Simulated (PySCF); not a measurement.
From one molecule to another.

First species: cis-Sn(NCMe)2F4, C4H6F4N2Sn.
SMILES: `CC#[N]->[Sn]([F])([F])([F])([F])<-[N]#CC`

Second species: SiH3(NEt2), C4H13NSi.
SMILES: `[H][Si]([H])([H])N(CC)CC`

Levels: wB97X-D/def2-SVPD for HOMO energy, LUMO energy, HOMO–LUMO gap and static isotropic polarisability; TDDFT wB97X-D/def2-SVPD for lowest singlet excitation; TDA wB97X-D/def2-SVPD for lowest triplet excitation (Tamm–Dancoff). Geometries: PBE0-D3(BJ)/def2-SVP. Each structure is a single optimised conformer of the isolated species (atoms past krypton carry core potentials, spin–orbit coupling is left out); the electronic structure was computed with PySCF and density fitting.

Values for the first species:

| Item | Value |
| --- | --- |
| HOMO energy | -11.84 eV |
| LUMO energy | 0.15 eV |
| HOMO–LUMO gap | 11.99 eV |
| Lowest singlet excitation | 7.09 eV |
| Lowest triplet excitation (Tamm–Dancoff) | 6.28 eV |
| Static isotropic polarisability | 94.0 au |

**Question.** Estimate the same properties for the second species, and the change in each.

**Answer.** 
```json
{"property": "HOMO energy", "first": "-11.84 eV", "second": "-8.11 eV", "second less first": "+3.73 eV"}
{"property": "LUMO energy", "first": "0.15 eV", "second": "2.10 eV", "second less first": "+1.95 eV"}
{"property": "HOMO–LUMO gap", "first": "11.99 eV", "second": "10.21 eV", "second less first": "-1.78 eV"}
{"property": "lowest singlet excitation", "first": "7.09 eV", "second": "5.91 eV", "second less first": "-1.18 eV"}
{"property": "lowest triplet excitation (Tamm–Dancoff)", "first": "6.28 eV", "second": "5.73 eV", "second less first": "-0.55 eV"}
{"property": "static isotropic polarisability", "first": "94.0 au", "second": "86.0 au", "second less first": "-8.0 au"}
```

On the first: S1 lies 4.90 eV below the HOMO–LUMO gap; its leading configuration is HOMO→LUMO, weight 0.81. No computed singlet falls in the visible range (750 to 380 nm, 1.65 to 3.26 eV); S1 lies 3.83 eV above its blue end. Atoms past krypton carry effective core potentials; spin–orbit coupling is left out.

On the second: The principal polarisabilities are 77.2, 89.4 and 91.4 au; their mean is the isotropic value. S1 lies 4.30 eV below the HOMO–LUMO gap; its leading configuration is HOMO→LUMO, weight 0.71.

Of two timed runs behind this (TDDFT wB97X-D/def2-SVPD; inputs of 17 to 19 atoms), the shorter needed 1.8 min of wall time and the longer 5.2 min, on one thread of AMD EPYC. The hosts were shared with other jobs, which can slow a run.
